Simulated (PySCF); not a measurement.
Where the electron goes

Compound: C9H10.
Cartesian coordinates in Å at the PBE0-D3(BJ)/def2-SVP level; atoms count from 1:
```
atom  x, y, z in Å
C1     5.041   -0.260    0.249
C2     3.828   -0.159    0.235
C3     2.461   -0.046    0.219
C4     1.247    0.057    0.213
C5    -0.208    0.164    0.172
C6    -0.625    1.101   -0.935
C7    -1.311    2.228   -0.757
C8    -0.856   -1.230    0.025
C9    -2.369   -1.198    0.143
H10    6.111   -0.351    0.262
H11   -0.541    0.596    1.134
H12   -0.325    0.793   -1.944
H13   -1.616    2.561    0.241
H14   -1.591    2.863   -1.601
H15   -0.552   -1.654   -0.946
H16   -0.426   -1.890    0.795
H17   -2.820   -0.548   -0.622
H18   -2.684   -0.815    1.127
H19   -2.794   -2.205    0.026
```

Method: TDDFT wB97X-D/def2-SVPD, vertical, gas phase, core orbitals frozen in the response (PySCF).

Frontier orbitals with the atoms that hold most of them (Löwdin shares over 4%, at most four atoms):

```
orbital  ε (eV)                           atoms
 HOMO-3  -11.43  C8 17%, C5 10%, C9 10%, C6 10%
 HOMO-2   -9.80           C7 36%, C6 34%, C5 6%
 HOMO-1   -8.92  C1 23%, C4 23%, C3 21%, C2 18%
   HOMO   -8.90  C4 23%, C1 23%, C3 21%, C2 18%
   LUMO    0.98  C1 19%, C4 16%, C2 16%, C3 14%
 LUMO+1    1.18  C1 24%, C4 20%, C2 20%, C3 17%
 LUMO+2    2.07    C6 25%, C7 24%, C4 7%, C1 6%
```

Q: How does S1 compare with the orbital gap of 9.88 eV?

A: S1 is at 4.68 eV (f = 0.0000), 5.20 eV below the gap, made of HOMO-1→LUMO (42%), HOMO→LUMO+1 (32%), HOMO→LUMO (15%). Without the coupling terms of the response equations the lowest excitation would equal the gap.

Next come S2 at 4.88 eV (f 0.0018), HOMO-1→LUMO (31%), HOMO→LUMO+1 (29%), HOMO-1→LUMO+1 (17%); S3 at 4.89 eV (f 0.0008), HOMO-1→LUMO+1 (36%), HOMO→LUMO+1 (27%), HOMO→LUMO (22%); S4 at 6.94 eV (f 0.883), HOMO→LUMO (25%), HOMO-2→LUMO (23%), HOMO→LUMO+2 (13%); S5 at 7.11 eV (f 0.029), HOMO-4→LUMO (32%), HOMO-1→LUMO+2 (16%), HOMO→LUMO+2 (8%).

Löwdin shares depend on the basis, the more so with diffuse functions.

One conformer stands for the species.

Timing: the TDDFT wB97X-D/def2-SVPD run behind this (19 atoms in its input) took 85 s on one thread of Arm Neoverse V1, with a peak memory of 1.2 GiB. The host was shared with other jobs.
